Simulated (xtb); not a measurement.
xtb input:

```bash
xtb mol.xyz --gfn 1 --sp --chrg 0 --uhf 1
```
mol.xyz:
```
2

Ca    -0.00000000    -0.00000000    -1.12308380
Cl     0.00000000     0.00000000     1.32127506
```

Problem. Which total energy does the run end on?

Solution. -4.90472 Eh (GFN1-xTB).
